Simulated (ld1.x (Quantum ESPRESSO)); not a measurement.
# Building the ultrasoft potential for W (Z = 74) (PBE, scalar-relativistic).

ld1.x (Quantum ESPRESSO) 7.5 input, shortened:

```
&input
   title='W', zed=74., rel=1, dft='PBE', iswitch=3,
   config='[Xe] 4f14 5d4 6s1.75 6p0.25'
 /
 &inputp
   pseudotype=3, tm=.true., lloc=-1, rcloc=3.65,
   nlcc=.false.
 /
6
6S  1  0   1.75   0.00  2.00  2.20  0.0
6S  1  0   0.00   0.30  2.00  2.20  0.0
6P  2  1   0.25   0.00  3.40  3.80  0.0
6P  2  1   0.00   0.25  3.40  3.80  0.0
5D  3  2   4.00   0.00  2.00  2.25  0.0
5D  3  2   0.00   0.85  2.00  2.25  0.0
 &test
   configts(1)='5d4 6s1.75 6p0.25'
 /
```

**Question.** Is a potential produced?

**Answer.** No. ld1.x (Quantum ESPRESSO) 7.5 stopped with "run_pseudo: Errors in PS-KS equation": the pseudo-atom solver did not find the valence states with the expected number of nodes, which is the usual sign of a ghost state. Before that it printed "Warning: n=1, l=0 expected 0 nodes, found 1".

Cost: the run behind this lasted 1.3 s of wall time on one thread (processor not recorded).
